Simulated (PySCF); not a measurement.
# Two-photon absorption: SMILES C#CC1=CC=CC12CCC2, C10H10

Molfile (atoms numbered from 1):
```
C10H10
     RDKit          3D

 20 21  0  0  0  0  0  0  0  0999 V2000
    2.8058    1.5013    0.8132 C   0  0  0  0  0  0  0  0  0  0  0  0
    2.0765    0.5411    0.6526 C   0  0  0  0  0  0  0  0  0  0  0  0
    1.1719   -0.5285    0.4704 C   0  0  0  0  0  0  0  0  0  0  0  0
    1.4443   -1.8504    0.2952 C   0  0  0  0  0  0  0  0  0  0  0  0
    0.1925   -2.5813    0.1481 C   0  0  0  0  0  0  0  0  0  0  0  0
   -0.8393   -1.7140    0.2328 C   0  0  0  0  0  0  0  0  0  0  0  0
   -0.3210   -0.3272    0.4453 C   0  0  0  0  0  0  0  0  0  0  0  0
   -0.9326    0.7448   -0.5073 C   0  0  0  0  0  0  0  0  0  0  0  0
   -1.9490    1.1058    0.5877 C   0  0  0  0  0  0  0  0  0  0  0  0
   -1.0078    0.4489    1.6099 C   0  0  0  0  0  0  0  0  0  0  0  0
    3.4652    2.3374    0.9532 H   0  0  0  0  0  0  0  0  0  0  0  0
    2.4412   -2.2921    0.2692 H   0  0  0  0  0  0  0  0  0  0  0  0
    0.1197   -3.6590   -0.0055 H   0  0  0  0  0  0  0  0  0  0  0  0
   -1.9014   -1.9545    0.1610 H   0  0  0  0  0  0  0  0  0  0  0  0
   -1.2977    0.3902   -1.4816 H   0  0  0  0  0  0  0  0  0  0  0  0
   -0.2051    1.5546   -0.6673 H   0  0  0  0  0  0  0  0  0  0  0  0
   -2.8914    0.5484    0.4762 H   0  0  0  0  0  0  0  0  0  0  0  0
   -2.1908    2.1693    0.7278 H   0  0  0  0  0  0  0  0  0  0  0  0
   -0.3010    1.1769    2.0352 H   0  0  0  0  0  0  0  0  0  0  0  0
   -1.4360   -0.1551    2.4224 H   0  0  0  0  0  0  0  0  0  0  0  0
  1  2  3  0
  2  3  1  0
  3  4  2  0
  4  5  1  0
  5  6  2  0
  6  7  1  0
  7  8  1  0
  8  9  1  0
  9 10  1  0
  7  3  1  0
 10  7  1  0
  1 11  1  0
  4 12  1  0
  5 13  1  0
  6 14  1  0
  8 15  1  0
  8 16  1  0
  9 17  1  0
  9 18  1  0
 10 19  1  0
 10 20  1  0
M  END
```

The calculation used PySCF, TDDFT CAM-B3LYP/aug-cc-pVDZ excited states, vertical, gas phase. Geometry: PBE0-D3(BJ)/def2-SVP.

(1) How strongly do the lowest singlets absorb one photon, and two photons of half the energy?

Answers

(1) δ for parallel linear polarisation; σ at the peak of a Lorentzian of half width 0.1 eV, single beam; Ω is circular over linear.
```
state  E (eV)      f  photon λ (nm)  δ (au)  σ (GM)     Ω                                 main
   S1    4.16  0.188            596    1.63    0.01  1.40                       HOMO→LUMO 0.96
   S2    5.20  0.000            477    <0.1    0.00     –                     HOMO−1→LUMO 0.88
   S3    5.46  0.007            454    13.9    0.15  1.50   HOMO→LUMO+1 0.66, HOMO→LUMO+3 0.12
   S4    5.66  0.001            438    2.73    0.03  1.50  HOMO→LUMO+10 0.34, HOMO→LUMO+9 0.17
   S5    5.86  0.000            423     333    4.19  1.50   HOMO→LUMO+2 0.68, HOMO→LUMO+3 0.13
   S6    6.02  0.006            412      13    0.17  1.50   HOMO→LUMO+3 0.47, HOMO→LUMO+1 0.18
```

Among these, the strongest one-photon state is S1, the strongest two-photon state S5, with a dipole change of 1.0 D (relaxed, norm of the difference vector).

Timing: the PySCF run behind this (20 atoms in its input) took 1.7 min of wall time on one thread of Intel Xeon 6975P-C. The host was shared with other jobs, which can slow a run.
